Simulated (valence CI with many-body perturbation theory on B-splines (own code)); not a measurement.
Results of a calculation; reference values are marked as such.
Hyperfine factors and g values of Rg⁵⁺

Level of theory: relativistic CI+MBPT: six valence electrons over a frozen Dirac-Fock core [Rn] 5f14, radial functions for each j: 7 s, 7 p, 8 d, 6 f, 4 g, 1 h, with the one-electron correlation potential Σ1, the two-electron term Σ2, the three-electron term Σ3, Breit, model QED; selected CI, second order for the rest, scaled by the run's own slope (own B-spline code, finite nucleus).

No measured spectrum was set against this ion. As an estimate, terms of the open shell hold to 2 to 4 % of their energy, and close levels can change places; different configurations can be misplaced against each other by 1,000 to 8,000 cm⁻¹. Among the levels kept, up to 1300 cm⁻¹ of a level comes from second order outside the variational space, and about a tenth of that is noise between levels of different J, which matters for small intervals. Only levels of the ground parity were solved; by the run's estimate the other parity begins above the list, which can be wrong where configurations are misplaced. The start configuration was taken from a lighter ion of the sequence.

A/g_I is the dipole constant over the nuclear g factor μ/I (μ in nuclear magnetons, uniformly magnetised nucleus), B/Q the quadrupole constant per barn. Both hold the static response of the core; the bare values leave it out. Large factors of s and p1/2 electrons are usually good to 5 to 10 %; those of open d and f shells near neutrality can be off by tens of per cent, and small factors of p3/2, d and f electrons come from cancelling terms and can be off by a factor of two or in sign, in half-filled shells by more. B is blank for J = 1/2, where it vanishes, and for nearly pure S terms. Energies count from the lowest level. Levels with J = 0 are left out.

Levels are named by their leading jj configuration (3d3/2^4 stands for four electrons in 3d with j = 3/2), which in mixed levels can hold well under half, so a name can repeat and another be missing. Letters in brackets count levels of one name in rising energy.

```csv
Level,E (eV),g,A/g_I (MHz),A/g_I bare,B/Q (MHz/b),B/Q bare
(6d3/2^4 6d5/2^2) J=4,0.0000,1.320,-1940,1420,2580,1950
(6d3/2^4 6d5/2^2) J=2,0.6065,1.329,-3330,64.9,-819,-628
(6d3/2^3 6d5/2^3) J=3 [a],2.306,1.482,7600,10400,-68.1,-83.3
(6d3/2^3 6d5/2^3) J=1 [a],2.826,1.327,-5160,-1470,-689,-335
(6d3/2^3 6d5/2^3) J=4 [a],3.007,1.156,515,1740,2990,2490
(6d3/2^4 6d5/2 7s) J=3,3.098,1.597,21600,23700,1910,1060
(6d3/2^3 6d5/2^3) J=5,3.890,1.138,231,1990,1910,1710
(6d3/2^3 6d5/2^3) J=6,4.144,1.120,-27.2,1940,-2830,-2670
(6d3/2^3 6d5/2^3) J=2 [a],4.181,0.929,-12000,-10200,806,728
(6d3/2^3 6d5/2^3) J=3 [b],4.197,1.173,6220,7770,172,-46.7
(6d3/2^3 6d5/2^3) J=2 [b],4.456,1.101,-8340,-5830,208,340
(6d3/2^3 6d5/2^3) J=1 [b],5.087,0.990,2530,1940,1730,1200
(6d3/2^3 6d5/2^3) J=3 [c],5.472,1.158,5800,7220,-2400,-1720
(6d3/2^2 6d5/2^4) J=2 [a],5.496,1.264,1880,4290,526,301
(6d3/2^3 6d5/2^3) J=4 [b],5.575,1.054,2020,3450,-2170,-1790
(6d3/2^3 6d5/2^3) J=3 [d],6.161,1.309,19300,19300,755,826
(6d3/2^2 6d5/2^4) J=2 [b],6.220,1.288,-8250,-5410,1190,1240
(6d3/2^2 6d5/2^4) J=4,6.685,1.142,6590,7340,1650,1600
(6d3/2^2 6d5/2^4) J=3 [a],6.733,1.143,7550,7990,-905,-400
(6d3/2^3 6d5/2^2 7s) J=2,6.979,1.155,-23400,-19700,532,483
(6d3/2^3 6d5/2^2 7s) J=4,7.126,1.218,14500,14900,1470,1460
(6d3/2^2 6d5/2^4) J=3 [b],7.141,0.969,1490,2320,592,331
(6d3/2^2 6d5/2^4) J=5,7.184,1.096,-257,1620,-2100,-1650
(6d3/2^3 6d5/2^2 7s) J=6,7.357,1.216,16700,17200,-712,-996
(6d3/2^3 6d5/2^2 7s) J=1,7.545,1.529,12500,15400,-147,-56.3
(6d3/2^3 6d5/2^2 7s) J=5,7.560,1.226,12800,13600,3150,2640
```

Timing: the calculation behind this needed 37 min of wall time on one thread of Intel Xeon at 2.3 GHz. The host was shared with other jobs.
